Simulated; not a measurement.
Isoelectronic series with 16 electrons, all held in the configuration [Ne] 3s2 3p4, which need not be the ground one along the series. Method: scalar-relativistic Kohn-Sham, SCAN, spin-unpolarised, spherical densities, finite nucleus; meta-GGA in the generalised Kohn-Sham scheme; Fermi nuclear charge, rms radius of each element as measured or else 0.836 A^(1/3) + 0.57 fm; computed with a radial shooting solver on a logarithmic mesh with Libxc functionals. Total energies (hartree) and mean radii <r> (bohr):

| ion | E (hartree) | 3p | 3s |
|---|---|---|---|
| S | -399.23744 | 2.062 | 1.707 |
| Cr8+ | -1028.48211 | 0.8311 | 0.8168 |
| Ge16+ | -1967.44041 | 0.5350 | 0.5418 |
| Zr24+ | -3224.81887 | 0.3949 | 0.4044 |
| Cd32+ | -4813.18944 | 0.3125 | 0.3213 |
| Ba40+ | -6749.3692 | 0.2578 | 0.2651 |
| Gd48+ | -9055.3083 | 0.2189 | 0.2243 |
| Hf56+ | -11759.6562 | 0.1896 | 0.1931 |
| Hg64+ | -14899.9414 | 0.1667 | 0.1683 |
| Ra72+ | -18525.5920 | 0.1482 | 0.1479 |
| Cm80+ | -22704.8436 | 0.1330 | 0.1307 |
| Rf88+ | -27531.4362 | 0.1202 | 0.1157 |
| Cn96+ | -33141.6963 | 0.1093 | 0.1025 |

Timing: 13 timed runs behind this took 0.05 to 0.06 s of wall time each (median 0.05 s), on one thread (processor not recorded).
